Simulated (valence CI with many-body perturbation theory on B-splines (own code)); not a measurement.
Values are calculated unless marked as measured or tabulated.
# Cs XLIX: what the settings do

Method: valence CI with perturbative core correlation (CI+MBPT): five valence electrons over a frozen Dirac-Fock core [He], radial functions for each j: 6 s, 6 p, 5 d, 3 f, 1 g, with the one-electron correlation potential Σ1 (screened to all orders), the two-electron term Σ2, the three-electron term Σ3, Breit, model QED; selected single and double excitations, second order for the rest, scaled by the run's own slope (own B-spline code, finite nucleus).

No measured spectrum was set against this ion. As an estimate, large intervals hold to a few tenths of a per cent, small ones and those within an open d or f shell to about a per cent. Among the levels kept, up to 1900 cm⁻¹ of a level comes from second order outside the variational space, and about a tenth of that is noise between levels of different J, which matters for small intervals.

The reference run has the lowest level (2s^2 2p1/2^2 2p3/2) J=3/2 and an ionisation energy of 8726.31 eV. Its largest variational space holds 10000 state functions.

Levels are named by their leading jj configuration (3d3/2^4 stands for four electrons in 3d with j = 3/2), which in mixed levels can hold well under half, so a name can repeat and another be missing. Letters in brackets count levels of one name in rising energy.

Changed runs:
A. cutoff of virtual states (hartree) 6050 → 156000
B. hole-hole ladder in Σ2 on → off
C. highest l with Σ1, explicit Σ2 and valence Breit (higher l get mean screening factors) 3 → 0
D. Davidson iteration limit 60 → 3 (bad on purpose)

Excitation energies of the reference run in cm⁻¹, and shifts in cm⁻¹:

```csv
Level,Reference,A,B,C,D
(2s^2 2p1/2 2p3/2^2) J=3/2,2830230,+78,-53,-11741,0
(2s^2 2p1/2 2p3/2^2) J=5/2,2993920,+78,-53,+19559,0
(2s^2 2p1/2 2p3/2^2) J=1/2,3253330,+79,+44,-20361,0
(2s 2p1/2^2 2p3/2^2) J=5/2,4634030,+174,-142,-2549,0
(2s 2p1/2^2 2p3/2^2) J=1/2,5202400,+176,-43,-33872,0
(2s 2p1/2^2 2p3/2^2) J=3/2,5215040,+176,-142,-11762,0
(2s^2 2p3/2^3) J=3/2,6093290,+159,-12,-19804,0
(2s 2p1/2 2p3/2^3) J=3/2 [a],7629530,+251,-150,-30910,0
(2s 2p1/2 2p3/2^3) J=5/2,7896150,+251,-150,-124,+0.1
(2s 2p1/2 2p3/2^3) J=1/2,8202480,+254,-146,-31090,0
(2s 2p1/2 2p3/2^3) J=3/2 [b],8291860,+252,-150,-12107,0
(2p1/2^2 2p3/2^3) J=3/2,10285700,+350,-63,-21974,+0.1
Ionisation energy (eV),8726.31,+0.011,-0.00055,+2.43,0
```

Run D: The Davidson iterations stopped at their limit.

Timing: 5 timed runs behind this (1 unconverged or failed) lasted 13 to 16 s of wall time each (median 15 s), on one thread of Arm Neoverse V1. The hosts were shared with other jobs, which can slow a run.
